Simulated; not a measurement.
A set of 12 reactions (substitution), with CCSD(T)/CBS values in kJ/mol:

```json
{"reaction": "`CCC1=CCCC1` + `C=C1N[SiH2]1` → `C=C1[SiH2]N1C` + `CC1=CCCC1`", "ΔE": "15.9"}
{"reaction": "`CC(C)(C)[N]=[Nb]([CH3])([F])[Cl]` + H–F → `CC(C)(C)F` + `[CH3][Nb](=[NH])([F])[Cl]`", "ΔE": "38.9"}
{"reaction": "`N=C=C[SiH3]` + HBr → `N=C=CBr` + SiH₄", "ΔE": "96.0"}
{"reaction": "`O=C[SiH](F)[SiH3]` + `OCS` → `O=COCS` + `F[SiH2][SiH3]`", "ΔE": "-60.6"}
{"reaction": "`C/N=C/NC` + `[NH2][GeH2][F]` → `C[NH][GeH2][F]` + `CNC=N`", "ΔE": "22.7"}
{"reaction": "`FC(F)CC(F)F` + `CCO` → `CCOC(F)F` + `CC(F)F`", "ΔE": "-14.3"}
{"reaction": "`[NH2][GeH2][CH]=O` + `C1N[SiH2]O1` → `O=CN1CO[SiH2]1` + `[NH2][GeH3]`", "ΔE": "-72.3"}
{"reaction": "`N#C[CH2][AlH2]` + `N=CS` → `N=CS[CH2][AlH2]` + `C#N`", "ΔE": "27.5"}
{"reaction": "`C[C](=N)[InH][Cl]` + `C=N` → `C=NC(C)=N` + `[Cl][InH2]`", "ΔE": "0.6"}
{"reaction": "`C=CCCCCCCCC` + `C[SiH2]N` → `C=CN[SiH2]C` + `CCCCCCCC`", "ΔE": "-4.8"}
{"reaction": "`C=CC=C` + `BNC` → `BN(C)C=C` + `C=C`", "ΔE": "23.1"}
{"reaction": "`CBC(C)=S` + `NCCN` → `CNCCN` + `CBC=S`", "ΔE": "57.2"}
```

Calculated with an electronic-structure code (gas phase, PBE0-D4/def2-TZVP geometries, no zero-point term in ΔE). CCSD(T)/CBS is the MP2 limit (def2-TZVPP, def2-QZVPP) plus CCSD(T) − MP2 in def2-TZVPP, frozen cores. This one scheme is used for every species. Functionals use def2-TZVPP. B3LYP here is the variant with VWN-RPA as its local correlation; programs differ in this. def2 core potentials past Kr. For Br, Ge, In, Nb outer-core shells are correlated without core-valence functions, which leaves a few kJ/mol of doubt a bond. Scalar relativity is left out up to krypton. Each species was taken in one conformer, which may not be the lowest. Close contacts that the SMILES don't draw, and that count in the energies: Al···S 2.51 Å in `N=CS[CH2][AlH2]`; S···B 2.24 Å in `CBC(C)=S`.

(1) Give the mean, mean absolute and largest difference (level minus CCSD(T)/CBS, kJ/mol) for: PBE-D4, r2SCAN-D4, PBE0-D4, ωB97X-V, ωB97M-V, B2PLYP, PBE0, B3LYP, MP2/def2-TZVPP, CCSD/def2-TZVPP, CCSD(T)/def2-TZVPP, MP2/def2-QZVPP, SCS-MP2/def2-QZVPP, HF/CBS(def2). (Best estimate.)

The largest T1 diagnostic in the set is 0.020, for `[CH3][Nb](=[NH])([F])[Cl]` (customary mark 0.02).

CCSD(T)/CBS is a level of theory with its own doubt, and the functionals carry their triple-zeta basis error, so these figures describe this set and don't rank the functionals.

Answers

(1) The calculation gave: 
| level | mean | mean absolute | largest |
| --- | --- | --- | --- |
| PBE-D4 | -4.0 | 6.6 | -12.2 |
| r2SCAN-D4 | -5.5 | 8.7 | -21.0 |
| PBE0-D4 | -3.6 | 6.8 | -13.2 |
| ωB97X-V | -5.5 | 7.3 | -22.7 |
| ωB97M-V | -3.6 | 5.1 | -21.2 |
| B2PLYP | -3.8 | 6.9 | -13.6 |
| PBE0 | -4.9 | 9.2 | -22.4 |
| B3LYP | -6.0 | 10.9 | -34.4 |
| MP2/def2-TZVPP | 1.4 | 5.2 | 28.1 |
| CCSD/def2-TZVPP | -1.9 | 3.6 | 9.1 |
| CCSD(T)/def2-TZVPP | -1.6 | 2.3 | -5.4 |
| MP2/def2-QZVPP | 2.3 | 4.6 | 28.2 |
| SCS-MP2/def2-QZVPP | 0.1 | 3.2 | 12.8 |
| HF/CBS(def2) | -9.0 | 15.5 | -42.8 |

Wall times of runs on species here (2 to 30 atoms): PBE-D4/def2-TZVPP single point (48 runs), 0.2 to 12 s each on 2 to 6 threads, plus one NVIDIA H100 GPU for 6 of the runs; r2SCAN-D4/def2-TZVPP single point (48 runs), 0.5 to 16 s each on 2 to 6 threads, plus one NVIDIA H100 GPU for 6 of the runs; B97M-V/def2-TZVPP single point (39 runs), 0.45 to 19 s each on 2 to 6 threads, plus one NVIDIA H100 GPU for 4 of the runs; CCSD(T)/def2-QZVPP single point (9 runs), 0.75 to 21 s each on 2 to 4 threads, plus one NVIDIA H100 GPU for 3 of the runs; PBE0-D4/def2-TZVP relaxation (48 runs), 0.76 to 76 s each on 2 to 6 threads, plus one NVIDIA H100 GPU for 6 of the runs; PBE0-D4/def2-TZVP vibrational analysis (36 runs), 1.2 s to 3.8 min each on 2 to 4 threads, plus one NVIDIA H100 GPU for one of the runs. They ran on various AMD EPYC, Arm Neoverse and Intel Xeon processors (where recorded). Some hosts and some GPUs were shared, so the times are rough. The program was a development build.
